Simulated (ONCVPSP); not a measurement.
Building the ONCV potential for copper (Cu) (PBE, scalar-relativistic).

ONCVPSP 4.0.1 was run on this input:

```
# ATOM AND REFERENCE CONFIGURATION
# atsym  z   nc   nv     iexc    psfile
  Cu 29.00    4    3        4      upf
#
#   n    l    f
    1    0    2.00
    2    0    2.00
    2    1    6.00
    3    0    2.00
    3    1    6.00
    3    2   10.00
    4    0    1.00
#
# PSEUDOPOTENTIAL AND OPTIMIZATION
# lmax
    2
#
#   l,   rc,      ep,       ncon, nbas, qcut
    0    1.90    0.00    5    8    2.80
    1    0.85    0.00    5   10   13.20
    2    0.85    0.00    4    8   16.60
#
# LOCAL POTENTIAL
# lloc, lpopt,  rc(5),   dvloc0
    4    5    0.60    1.00
#
# VANDERBILT-KLEINMAN-BYLANDER PROJECTORs
# l, nproj, debl
    0    2    3.60
    1    2    0.80
    2    1    2.50
#
# MODEL CORE CHARGE
# icmod, fcfact, rcfact
    4    0.55    0.00
#
# LOG DERIVATIVE ANALYSIS
# epsh1, epsh2, depsh
   -4.00    5.00    0.02
#
# OUTPUT GRID
# rlmax, drl
    6.00    0.01
#
# TEST CONFIGURATIONS
# ncnf
    4
# nvcnf
#   n    l    f
    3
    3    1    6.00
    3    2   10.00
    4    0    0.00
#
    3
    3    1    6.00
    3    2    9.00
    4    0    0.00
#
    3
    3    1    6.00
    3    2    8.00
    4    0    0.00
#
    3
    3    1    6.00
    3    2    7.00
    4    0    0.00
#
```

Command:

```bash
oncvpsp.x < Cu.dat > Cu.out
```

Resulting log (shortened: citation, most of the input echo, consistency checks and plot data are left out):

```
ONCVPSP  (Optimized Norm-Conservinng Vanderbilt PSeudopotential)
scalar-relativistic version 4.0.1

#   n    l    f        energy (Ha)
    1    0    2.00    -3.2527452E+02
    2    0    2.00    -3.9045224E+01
    2    1    6.00    -3.3698282E+01
    3    0    2.00    -4.2152924E+00
    3    1    6.00    -2.6512387E+00
    3    2   10.00    -1.8516466E-01
    4    0    1.00    -1.6941097E-01

Reference configufation results
  iterations    31
  all-electron total energy (Ha)   -1.65484922D+03

Begin loop to  construct optimized pseudo wave functions
and semi-local pseudopoentials for all angular momenta

   Wellstate for l =  0  n =  6
     eigenvalue =   3.4306
     asymptotic potential =   3.9306
     half-point radius =  3.2650

Calculating optimized projector #   1

 for l=   0

    Fraction of norm inside rc  0.194490
    Optimizing pswf for qcut=   2.80 a_B^-1,  ecut=   3.91 Ha
    Residual kinetic energy error=  4.00D-03 Ha

    Energy error per electron        Cutoff
         Ha          eV             Ha
         0.01000     0.27211        2.97
         0.00100     0.02721        5.95
         0.00010     0.00272       21.56
         0.00001     0.00027       29.70

Calculating optimized projector #   2

 for l=   0

    Fraction of norm inside rc  0.124640
    Optimizing pswf for qcut=   2.80 a_B^-1,  ecut=   3.91 Ha
    Residual kinetic energy error=  2.95D-01 Ha

    Energy error per electron        Cutoff
         Ha          eV             Ha
         0.01000     0.27211       15.11
         0.00100     0.02721       53.61
         0.00010     0.00272       63.28
         0.00001     0.00027       70.00

WARNING wellstate: negative energy specified for n= 4 l=  1
WARNING scattering state with energy  0.25000000
WARNING will be used for the first projector

   Wellstate for l =  1  n =  4
     eigenvalue =   0.2500
     asymptotic potential =   0.7500
     half-point radius =  3.5830

Calculating optimized projector #   1

 for l=   1

    Fraction of norm inside rc  0.684202
    Optimizing pswf for qcut=  13.20 a_B^-1,  ecut=  87.18 Ha
    Residual kinetic energy error=  1.07D-04 Ha

    Energy error per electron        Cutoff
         Ha          eV             Ha
         0.01000     0.27211       33.43
         0.00100     0.02721       62.97
         0.00010     0.00272       88.84
         0.00001     0.00027      421.26

Calculating optimized projector #   2

 for l=   1

    Fraction of norm inside rc  0.032408
    Optimizing pswf for qcut=  13.20 a_B^-1,  ecut=  87.18 Ha
    Residual kinetic energy error=  9.81D-06 Ha

    Energy error per electron        Cutoff
         Ha          eV             Ha
         0.01000     0.27211       24.62
         0.00100     0.02721       34.28
         0.00010     0.00272       64.18
         0.00001     0.00027       87.13

Calculating optimized projector #   1

 for l=   2

    Fraction of norm inside rc  0.491500
    Optimizing pswf for qcut=  16.59 a_B^-1,  ecut= 137.64 Ha
    Residual kinetic energy error=  5.32D-05 Ha

    Energy error per electron        Cutoff
         Ha          eV             Ha
         0.01000     0.27211       97.23
         0.00100     0.02721      115.67
         0.00010     0.00272      131.72
         0.00001     0.00027      568.02

Construct Vanderbilt / Kleinmman-Bylander projectors

B matrix Hermiticity error, ll=   0
   1   2   -1.5656E-04

  Orthonormal projector coefficients  1.7208E+01  1.5409E+00

B matrix Hermiticity error, ll=   1
   1   2    3.5019E-04

  Orthonormal projector coefficients  1.6393E+01  2.6874E+00

Model core correction analysis
  based on d2Exc/dn_idn_j

d2excae - all-electron derivatives

   -3.848482D-02   -2.725529D-02   -1.864240D-03
   -2.725551D-02   -2.460790D-02   -7.274296D-03
   -1.863896D-03   -7.272240D-03   -3.482237D-02

d2excps - pseudofunction derivatives with no core correction

   -4.314866D-02   -3.289860D-02   -1.514675D-03
   -3.289889D-02   -2.845363D-02   -7.260531D-03
   -1.514306D-03   -7.258409D-03   -3.497969D-02

rms 2nd derivative error    3.341744E-03

rmatch, rhocmatch    0.3563   75.3007

Coarse scan for minimum error
  matrix elements: rms 2nd-derivative errors (mHa)
  column index : amplitude prefactor to rhocmatch
  row index : scale prefactor to rmatch

         1.500  2.000  2.500  3.000  3.500  4.000  4.500  5.000  5.500  6.000

  1.0    3.211  3.194  3.192  3.199  3.209  3.219  3.228  3.236  3.243  3.249
  1.1    3.088  3.051  3.046  3.054  3.065  3.076  3.084  3.090  3.094  3.095
  1.2    2.949  2.894  2.883  2.886  2.890  2.892  2.890  2.885  2.877  2.867
  1.3    2.800  2.724  2.695  2.680  2.665  2.648  2.627  2.603  2.577  2.550
  1.4    2.637  2.529  2.469  2.424  2.380  2.334  2.287  2.238  2.188  2.137
  1.5    2.453  2.301  2.198  2.112  2.030  1.950  1.870  1.791  1.713  1.637
  1.6    2.239  2.034  1.880  1.747  1.622  1.504  1.390  1.282  1.178  1.081
  1.7    1.995  1.730  1.520  1.339  1.176  1.029  0.897  0.785  0.695  0.633
  1.8    1.721  1.396  1.139  0.930  0.768  0.663  0.627  0.660  0.743  0.857
  1.9    1.426  1.055  0.797  0.666  0.678  0.800  0.976  1.172  1.372  1.570

Nelder-Mead iteration
 converged in  60 steps
amplitude prefactor, scale prefactor
   53.8003    1.3215

Optimized Teter model core charge

d2excps - pseudofunction derivatives with core correction

   -3.758854D-02   -2.805211D-02   -1.501103D-03
   -2.805229D-02   -2.418280D-02   -7.248017D-03
   -1.500732D-03   -7.245894D-03   -3.497962D-02

rms 2nd derivative error    5.316311E-04

Pseudoatom total energy -150.552896

Diagnostic tests using Vanderbilt-Kleinman-Bylander pseudopotentials
  1 or more projectors used as specified by nproj input data

   l    rcore       rmatch      e in        delta e   norm test  slope test

   0   1.9021843   1.9599387  -0.1694110  -0.0000003   1.0000145   1.0000089
   0   1.9021843   1.9599387   3.4305890   0.0000220   1.0002870   1.0002870

   1   0.8533421   0.8792514  -2.6512387  -0.0000515   1.0002142   1.0002752
   1   0.8533421   0.8792514   0.2500000   0.0000352   1.0004812   1.0004812

   2   0.8533421   0.8792514  -0.1851647   0.0000168   1.0000103   1.0000095

 Testing for bound ghosts
   n   l    E NL Schr. Eq   E Basis Diag.   E Cutoff

       0                       -8.435678     71.84  WARNING - GHOST(-)
   1   0       -0.169411       -0.149798     71.84

   2   1       -2.651290       -2.648884    686.33

   3   2       -0.185148       -0.131939    353.65

 Testing for highly-localized positive-energy ghosts
       l    <radius>/rc     E Basis Diag.   E Cutoff

       0        0.841784        5.962778     71.84  WARNING - GHOST(+)

Test configuration 0

   n   l     f        eae           eps        diff
   1   0  2.0000 -325.27451999
   2   0  2.0000  -39.04522397
   2   1  6.0000  -33.69828223
   3   0  2.0000   -4.21529237
   3   1  6.0000   -2.65123870   -2.65129016   -5.15D-05
   3   2 10.0000   -0.18516466   -0.18514782    1.68D-05
   4   0  1.0000   -0.16941097   -0.16941125   -2.78D-07

    Total energies and differences
      AE_ref= -1.65484922D+03  AE_tst= -1.65484922D+03  dif=  0.00D+00
      PS_ref= -1.50552896D+02  PS_tst= -1.50552896D+02  dif=  5.68D-14
      PSP excitation error= -5.68D-14

Test configuration 1

   n   l     f        eae           eps        diff
   1   0  2.0000 -325.59186900
   2   0  2.0000  -39.35290449
   2   1  6.0000  -34.00678728
   3   0  2.0000   -4.53200588
   3   1  6.0000   -2.96913099   -2.96768398    1.45D-03
   3   2 10.0000   -0.50194273   -0.50119128    7.51D-04

    Total energies and differences
      AE_ref= -1.65484922D+03  AE_tst= -1.65454971D+03  dif=  3.00D-01
      PS_ref= -1.50552896D+02  PS_tst= -1.50253033D+02  dif=  3.00D-01
      PSP excitation error= -3.50D-04

Test configuration 2

   n   l     f        eae           eps        diff
   1   0  2.0000 -326.21755518
   2   0  2.0000  -39.99094519
   2   1  6.0000  -34.64342349
   3   0  2.0000   -5.15541721
   3   1  6.0000   -3.58743895   -3.58600301    1.44D-03
   3   2  9.0000   -1.08881248   -1.08737754    1.43D-03

    Total energies and differences
      AE_ref= -1.65484922D+03  AE_tst= -1.65376575D+03  dif=  1.08D+00
      PS_ref= -1.50552896D+02  PS_tst= -1.49470188D+02  dif=  1.08D+00
      PSP excitation error=  7.61D-04

Test configuration 3

psatom: WARNING lschvkbb convergence error n,l,iter=   3   2   3
ea(ii),et,emin,emax -1.851478E-01 -2.036626E-01 -2.036626E-01 -2.036626E-01
run_config: WARNING for fully non-local PS atom, stg. 1
 WARNING no output for configuration 4

Test configuration 4

psatom: WARNING lschvkbb convergence error n,l,iter=   3   2   3
ea(ii),et,emin,emax -1.851478E-01 -2.036626E-01 -2.036626E-01 -2.036626E-01
run_config: WARNING for fully non-local PS atom, stg. 1
 WARNING no output for configuration 5
```

Note: ghosts flagged at negative energy: s at -229.5 eV; GHOST(+) flagged for s at 162.3 eV. A true bound ghost makes a file unfit for plane-wave use.

The run took about 9.1 s on one core of a shared server CPU.
